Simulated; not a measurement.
Input (B3LYP/def2-TZVPD):

Input:
```yaml
crystal:
  periodic: [false, false, false]
  atoms:
    - {symbol: W, position_ang: [-0.03715064, -0.06264875, -0.05076044]}
    - {symbol: O, position_ang: [1.65437362, -0.15395893, -0.54203499]}
    - {symbol: O, position_ang: [-0.40034534, -0.64888629, 1.57261805]}
    - {symbol: O, position_ang: [-0.91038481, 1.38234614, -0.56104901]}
basis:
  gaussian:
    orbitals: def2-TZVPD
hamiltonian:
  xc: {name: B3LYP}
total_charge: -1
magnetization: {spin_polarized: true, initial_magnetization: 1}
output: {forces: true}
```

End of the output:

```
mean field: 0.86 GiB planned
mean field evaluation 1: about -7962.9306 eV, gradient 5.8e1 eV
mean field evaluation 2: about -7795.0707 eV, gradient 2.1e2 eV
mean field evaluation 4: about -7975.4523 eV, gradient 5.8e0 eV
mean field evaluation 8: about -7975.6060 eV, gradient 2.5e-1 eV
mean field evaluation 16: about -7975.6340 eV, gradient 5.3e-4 eV
mean field -7975.63401209 eV, -293.0991438656 hartree, gradient 1.7e-5 eV, S^2 0.755113; 0 other end points of the search recorded, 0 dependent functions left out
the calculation of the forces begins
reference -7975.63424793 eV, -293.0991525323 hartree; 20, 19 occupied and 143, 144 virtual orbitals, 958 factors
Total energy: -7975.63424793 eV, -293.0991525323 hartree
Atom 0 at    -0.037151    -0.062649    -0.050760 Å, force     0.001336     0.002741     0.001940 eV/Å
Atom 1 at     1.654374    -0.153959    -0.542035 Å, force     0.024360    -0.006526    -0.011838 eV/Å
Atom 2 at    -0.400345    -0.648886     1.572618 Å, force    -0.008675    -0.014484     0.022160 eV/Å
Atom 3 at    -0.910385     1.382346    -0.561049 Å, force    -0.017020     0.018269    -0.012262 eV/Å
Dipole moment:    -0.157068    -0.264871    -0.214609 e Å
```

The spin state was set by rule; other spins were not relaxed.
